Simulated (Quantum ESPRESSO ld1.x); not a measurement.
The numbers below are computed, except where a source is named.
Species: Es+. Configuration: [Rn] 5f10 7s2 (not the ground configuration).

Code: ld1.x of Quantum ESPRESSO 7.5. Model: Dirac Kohn-Sham, relativistic LDA (MacDonald-Vosko exchange, VWN5 correlation), spin-unpolarised, spherical densities, point nucleus; open shells are shared between the two j in proportion to 2j + 1.

Energy parts (hartree):
total: -33900.20
kinetic: 43392.35
electron-nucleus: -89323.73
Hartree: 12473.68
exchange-correlation: -442.50

Orbitals (lengths in bohr, moments of r in powers of bohr; r(90%) holds 90 % of the orbital's charge):
| orbital | occ. | eigenvalue (hartree) | r(90%) |
|---|---|---|---|
| 1s1/2 | 2 | -5065.32 | 0.0229 |
| 2s1/2 | 2 | -974.435 | 0.0804 |
| 2p1/2 | 2 | -941.368 | 0.0692 |
| 2p3/2 | 4 | -740.628 | 0.0840 |
| 3s1/2 | 2 | -252.125 | 0.195 |
| 3p1/2 | 2 | -237.219 | 0.187 |
| 3p3/2 | 4 | -189.997 | 0.215 |
| 3d3/2 | 4 | -167.355 | 0.191 |
| 3d5/2 | 6 | -158.161 | 0.199 |
| 4s1/2 | 2 | -67.2120 | 0.408 |
| 4p1/2 | 2 | -60.3706 | 0.409 |
| 4p3/2 | 4 | -47.5890 | 0.462 |
| 4d3/2 | 4 | -36.9865 | 0.464 |
| 4d5/2 | 6 | -34.6939 | 0.479 |
| 4f5/2 | 6 | -20.6484 | 0.473 |
| 4f7/2 | 8 | -20.0127 | 0.481 |
| 5s1/2 | 2 | -15.7551 | 0.817 |
| 5p1/2 | 2 | -12.9525 | 0.849 |
| 5p3/2 | 4 | -9.64521 | 0.964 |
| 5d3/2 | 4 | -5.59083 | 1.08 |
| 5d5/2 | 6 | -5.09709 | 1.12 |
| 5f5/2 | 4.28571 | -0.66947 | 1.73 |
| 5f7/2 | 5.71429 | -0.59966 | 1.80 |
| 6s1/2 | 2 | -2.56047 | 1.80 |
| 6p1/2 | 2 | -1.72060 | 2.03 |
| 6p3/2 | 4 | -1.19031 | 2.42 |
| 7s1/2 | 2 | -0.41011 | 4.79 |

The highest occupied level is 7s1/2 at -11.160 eV. Summed over all electrons, <r^2> = 74.57 bohr^2, which gives a Langevin (diamagnetic) susceptibility term of -59.1 x 10^-6 cm^3/mol. The density falls to 0.001 e/bohr^3 at r = 4.69 bohr.

The calculation behind this took 2 s of wall time on one thread (processor not recorded).
